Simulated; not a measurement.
One start relaxed at several levels (unnamed code in def2-TZVP; correlated levels with the program's default frozen cores; the program runs unrestricted): HP, multiplicity 5.

```xyz
2

P      0.7056    -0.0138     0.0264
H     -0.7056     0.0138    -0.0264
```
Charge 0, spin multiplicity 5.

CCSD(T) started from a stationary point reached with PBE0/def2-TZVP. Bonds are judged by distance (1.2 times the sum of covalent radii, 1.32 for bridging hydrogen, 1.5 where pieces are held stiffly; atoms across a flat four-ring of two O, N, S or halogen bridges, and doubly bridged s-block atoms, are not joined).

The multiplicity alone is fixed; the levels may sit in different spatial states.

```json
[
 {"level": "PBE", "first stationary point": "shallow minimum of a very loose contact (lowest mode 55 cm⁻¹)", "lowering from it (kcal/mol)": "0.0", "final structure": "separated P + H (closest contact P···H 4.7 Å)", "point group": "C∞v", "lowest mode (cm⁻¹)": "55", "rough cost (core-s, shared machine)": "9"},
 {"level": "r2SCAN", "first stationary point": "shallow minimum of a very loose contact (lowest mode 34 cm⁻¹)", "lowering from it (kcal/mol)": "0.0", "final structure": "separated P + H (closest contact P···H 4.7 Å)", "point group": "C∞v", "lowest mode (cm⁻¹)": "34", "rough cost (core-s, shared machine)": "10"},
 {"level": "B3LYP (VWN5)", "first stationary point": "no bound minimum reached, the pieces drift apart", "lowering from it (kcal/mol)": "0.0", "final structure": "separated P + H (closest contact P···H 6.0 Å)", "point group": "C∞v", "lowest mode (cm⁻¹)": "-", "rough cost (core-s, shared machine)": "8"},
 {"level": "PBE0", "first stationary point": "shallow minimum of a very loose contact (lowest mode 41 cm⁻¹)", "lowering from it (kcal/mol)": "0.0", "final structure": "separated P + H (closest contact P···H 4.8 Å)", "point group": "C∞v", "lowest mode (cm⁻¹)": "41", "rough cost (core-s, shared machine)": "8"},
 {"level": "CCSD(T)", "first stationary point": "very loose contact left at the PBE0 geometry (force already below the threshold, no step taken; a minimum at this level is not established)", "lowering from it (kcal/mol)": "0.0", "final structure": "separated P + H (closest contact P···H 4.8 Å)", "point group": "C∞v", "lowest mode (cm⁻¹)": "39", "rough cost (core-s, shared machine)": "10 (from a pre-relaxed start)"}
]
```

Which piece holds the spin is not read from the run. Distances between the pieces and their soft modes are only loosely converged.
PBE: At this level the state lies 74.7 kcal/mol above the end found at multiplicity 3.
PBE, r2SCAN, B3LYP (VWN5), PBE0: At the end point <S²> = 6.00.
r2SCAN: At this level the state lies 75.1 kcal/mol above the end found at multiplicity 3.
B3LYP (VWN5): At this level the state lies 76.7 kcal/mol above the end found at multiplicity 3.
PBE0: At this level the state lies 73.9 kcal/mol above the end found at multiplicity 3.
CCSD(T): At this level the state lies 68.6 kcal/mol above the end found at multiplicity 3.
CCSD(T): At the end point <S²> of the reference = 6.00.
